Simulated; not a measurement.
CH$_{7}$AlOSSi, SMILES `C[SiH](S)[AlH][OH]` from Hartree–Fock to CCSD(T)

```xyz
12

C    -2.129    0.116   -0.589
Si   -0.545    0.573    0.298
S     0.247   -1.251    1.386
Al    1.729    0.144   -0.273
O     2.915    1.069    0.524
H    -1.944   -0.628   -1.366
H    -2.871   -0.278    0.110
H    -2.547    1.005   -1.069
H    -0.846    1.456    1.459
H     0.078   -2.082    0.342
H     2.080   -0.931   -1.387
H     3.833    0.807    0.564
```

The species carries charge 0 and has multiplicity 1. Geometry: relaxed with PBE0-D4/def2-TZVP. It is one conformer, not always the lowest. Frozen core, restricted reference. CBS rows extrapolate triple and quadruple zeta; past MP2 they add the triple-zeta difference.

```
     basis      HF (Eh)  MP2 corr.  CCSD corr.       (T)  CCSD(T) total
def2-TZVPP  -1045.35601   -0.80593    -0.86215  -0.03497    -1046.25313
def2-QZVPP  -1045.38882   -0.86851           –         –              –
 CBS(def2)  -1045.39334   -0.91486    -0.97109     as TZ    -1046.39940
```

Wall-clock times of runs on this molecule (12 atoms): PBE0-D4/def2-TZVPP single point, 4.2 s; MP2/def2-QZVPP single point, 30 s; PBE0-D4/def2-TZVP relaxation, 50 s; CCSD(T)/def2-TZVPP single point, 3.7 min. They ran on 4 threads of Arm Neoverse V2. The hosts were shared, and the program was a development build.
